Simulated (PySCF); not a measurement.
Static polarisabilities and like-pair C6 coefficients by linear response at wB97X-D/def2-SVPD (PySCF, frozen core in the response, non-relativistic, gas phase), PBE0-D3(BJ)/def2-SVP geometries, one conformer each; atomic units unless stated.

| label | species | α | C6 |
| --- | --- | --- | --- |
| P | `CO[C@@H]1C=COC[C@@H]1F` | 78.1 | 2801 |
| Q | `C1=COC[C@@H](F)[C@@H]1OC` | 78.1 | 2808 |
| R | `[C@@H](OC(=C)C(=O)C)(C)F` | 81.2 | 2924 |
| S | `C=C[C@@]1(F)COCCO1` | 77.8 | 2792 |
| T | `CCOC1=C(F)COC1` | 79.1 | 2857 |
| U | `C[C@@H]1OCCC(=O)[C@@H]1F` | 76.0 | 2740 |

Question: Estimate the unlike-pair coefficients by the rule C6(AB) = 2·C6(AA)·C6(BB) / [C6(AA)·αB/αA + C6(BB)·αA/αB], and compare with the geometric mean, for PR, PS, PU, QS, QT, QU, SU and TU.

Answer: 
```
pair  combination rule  geometric mean  ratio
  PR              2862            2862  1.000
  PS              2796            2796  1.000
  PU              2770            2770  1.000
  QS              2800            2800  1.000
  QT              2832            2832  1.000
  QU              2773            2774  1.000
  SU              2766            2766  1.000
  TU              2798            2798  1.000
```

The rule is exact for one-pole polarisabilities and never exceeds the geometric mean; the two meet where both partners have the same effective excitation energy. These unlike-pair values are estimates, not computed integrals.

Timing: 6 timed runs behind this (TDDFT wB97X-D/def2-SVPD; inputs of 18 atoms) took 2.8 to 15 min of wall time each (median 11 min), on one thread of various Arm Neoverse and Intel Xeon processors. The hosts were shared with other jobs, which can slow a run.
